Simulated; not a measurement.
Saddle point of C$_{2}$H$_{7}$AlO$_{2}$, closed shell (C₂H₇AlO₂ ([CH3][CH2][Al]([OH])[OH]) → AlH₃O₂ ([OH][AlH][OH]) + C₂H₄ (C=C); bonds formed: Al1–H4; bonds broken: Al1–C2, C3–H4), PBE0-D4/def2-TZVP structure:

```json
{"atom": "Al1", "x (Å)": "-0.2057", "y (Å)": "-0.6810", "z (Å)": "0.3868"}
{"atom": "C2", "x (Å)": "-0.1996", "y (Å)": "1.3051", "z (Å)": "-0.3306"}
{"atom": "C3", "x (Å)": "0.9640", "y (Å)": "0.7571", "z (Å)": "-0.8719"}
{"atom": "H4", "x (Å)": "1.2264", "y (Å)": "-0.8924", "z (Å)": "-0.4463"}
{"atom": "O5", "x (Å)": "0.1763", "y (Å)": "-0.7800", "z (Å)": "2.0492"}
{"atom": "O6", "x (Å)": "-1.5469", "y (Å)": "-1.4241", "z (Å)": "-0.3716"}
{"atom": "H7", "x (Å)": "-1.0879", "y (Å)": "1.3802", "z (Å)": "-0.9463"}
{"atom": "H8", "x (Å)": "-0.1261", "y (Å)": "1.9378", "z (Å)": "0.5457"}
{"atom": "H9", "x (Å)": "1.9327", "y (Å)": "0.9736", "z (Å)": "-0.4369"}
{"atom": "H10", "x (Å)": "0.9938", "y (Å)": "0.4362", "z (Å)": "-1.9066"}
{"atom": "H11", "x (Å)": "-0.4899", "y (Å)": "-0.6373", "z (Å)": "2.7186"}
{"atom": "H12", "x (Å)": "-1.6371", "y (Å)": "-2.3749", "z (Å)": "-0.3900"}
```

Energies are electronic, without zero-point energy. Barriers and step energies count from the start structure reached by relaxing down the imaginary mode; all methods use the PBE0-D4 structures, on which another method's saddle can fall below an end. Basis: def2-TZVPP, with def2-QZVPP for the basis limit; cores frozen in the correlated methods. B3LYP uses VWN-RPA correlation. Extrapolation: Hartree–Fock as exp(−7.88 √X), correlation as X^−2.97.

```
      method  barrier (kJ/mol)  step energy (kJ/mol)
       SPW92                 ?                 126.1
      PBE-D4             170.2                 111.0
     BLYP-D4             173.9                  95.0
   r2SCAN-D4             171.6                 109.8
      B97M-V             173.2                 101.7
     PBE0-D4             183.4                 117.0
    B3LYP-D4             184.3                 102.0
  r2SCAN0-D4             183.3                 114.9
    BHLYP-D4                 ?                 105.9
CAM-B3LYP-D4             193.7                 108.8
     wB97X-V             194.1                 111.9
     wB97M-V             189.7                 106.0
      B2PLYP             191.7                 107.7
    PBE-QIDH             195.6                 120.5
  RPA on PBE                 ?                 100.0
          HF             213.5                  94.1
         MP2             201.0                 113.8
        CCSD             200.3                 106.1
     CCSD(T)             193.0                 103.9
```

Task: Fill in the withheld barriers. (Judge from chemistry; the value comes from the calculation.)

Result: By the calculation: RPA on PBE 184.9; BHLYP-D4 197.6; SPW92 165.4 kJ/mol. Each is the energy of the saddle less that of the start structure, by the same method.

For comparison, the barrier by CCSD(T) at an estimated basis limit (MP2 extrapolated from triple and quadruple zeta, plus CCSD(T) − MP2 in triple zeta) is 193.6 kJ/mol.

No T1 diagnostic of these runs exceeds 0.015.

Such eliminations are a main way in which metal alkyl precursors decompose in metal-organic vapour deposition.

Labels in which every atom is bracketed show which atoms are joined, not bond orders.

For scale, one of the runs: CCSD(T)/def2-TZVPP, 264 basis functions, launched by `dft run in.yaml --threads 8 --pin off --events-out ev --progress --plain --max-ram 19148MiB`. Time: 100 s of wall clock on 8 CPU threads of an Arm Neoverse V1; the host was shared. Peak host memory: 6.6 GiB.
